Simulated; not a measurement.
Gas-phase electronic energies from the program, PBE0-D4/def2-TZVP geometries. CBS: MP2 limit from def2 TZ/QZ plus the TZ coupled-cluster correction, frozen cores. DFT in def2-TZVPP. B3LYP here is the variant with VWN-RPA as its local correlation; programs differ in this. For Ge outer-core shells are correlated without core-valence functions, which leaves a few kJ/mol of doubt a bond. Scalar relativity is left out up to krypton. One conformer a species, not always the lowest.

Reaction (ligand exchange at a Ge–C bond): `C[CH](O)[GeH3]` + `OC(O)F` → `OC(F)[O][GeH3]` + ethanol

```tsv
level	ΔE (kJ/mol)
B3LYP-D4	-65.5
ωB97X-V	-65.5
r2SCAN	-64.1
MP2/def2-TZVPP	-61.8
SCS-MP2/def2-TZVPP	-67.0
MP2/def2-QZVPP	-60.4
SCS-MP2/def2-QZVPP	-65.8
MP2/CBS(def2)	-58.5
```

Problem. What does CCSD(T)/CBS give? (An estimate is asked.)

Solution. Computed: -58.4 kJ/mol. The listed levels differ from it by -7.1, -7.1, -5.7, -3.4, -8.6, -2.0, -7.4, -0.1 kJ/mol.

Largest T1 diagnostic among the species: 0.012.

In def2-TZVPP, CCSD(T) changes the Hartree–Fock value by +18.9 kJ/mol (the triples alone add +1.3 kJ/mol) and MP2 changes it by +18.8 kJ/mol.

CCSD(T)/CBS has its own doubt, a few kJ/mol and more with outer-core shells, so smaller differences from it don't rank the levels.

Wall times of runs on species here (7 to 12 atoms): PBE0-D4/def2-TZVPP single point (4 runs), 2.1 to 3.1 s each; CCSD(T)/def2-TZVPP single point (4 runs), 30 s to 4.3 min each. They ran on 2 to 4 threads of Arm Neoverse V1 or Intel Xeon Platinum 8488C (where recorded). Some hosts were shared, so the times are rough. The program was a development build.
